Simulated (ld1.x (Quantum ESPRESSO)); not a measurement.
**Building the ultrasoft potential for manganese (PBEsol, scalar-relativistic).**

Mn, ultrasoft, made with ld1.x (Quantum ESPRESSO) 7.5 (PBEsol, scalar-relativistic). Core [Ne], reference 3s2 3p6 3d5.5 4s1.5 4p0. Waves: 3s (bound): rcut 1.15, rcutus 1.40 bohr; 4s (bound): rcut 1.15, rcutus 1.40 bohr; 3p (bound): rcut 1.60, rcutus 1.80 bohr; 4p (bound, empty): rcut 1.60, rcutus 1.80 bohr; 3d (bound): rcut 1.15, rcutus 1.35 bohr; 3d channel at 0.8 Ry: rcut 1.15, rcutus 1.35 bohr. Local part: all-electron potential smoothed inside 1.30 bohr (lloc = -1). Core correction: Bessel-smoothed model core inside 1.10 bohr. Augmentation charge: PSQ, inside the norm-conserving radii.

All-electron outer shells of the reference configuration (PBEsol, scalar-relativistic, ld1.x):

```
shell  level (eV)  outermost node (bohr)  outermost maximum (bohr)
   2s     -740.46                   0.08                      0.23
   2p     -627.14                      –                      0.19
   3s      -83.31                   0.34                      0.74
   3p      -52.23                   0.31                      0.75
   3d       -4.91                      –                      0.76
   4s       -4.60                   1.06                      2.57
   4p       -1.10                   1.17                      3.60
```

(1) Is the overlap operator S = 1 + Σ q|β⟩⟨β| positive definite (Bessel basis up to 400 Ry)?

Results:

(1) No: its lowest eigenvalue is -43.767, in the p channel, so the generalised eigenproblem breaks down once the basis is large enough.

Its largest configuration-test error is +1301 meV (3s2 3p6 3d4 4s2 4p1), which is poor. Test run stopped at test 6 of 7 (negative rho).

The ghost test of this file was not conclusive. Its overlap operator is not positive definite in a basis up to 400 Ry (lowest eigenvalue p -43.77), so the file is unfit for use: the generalised eigenproblem breaks down once the basis is large enough, and its test numbers describe a broken file.

Run time: the run behind this took 1.9 s on one thread (processor not recorded).
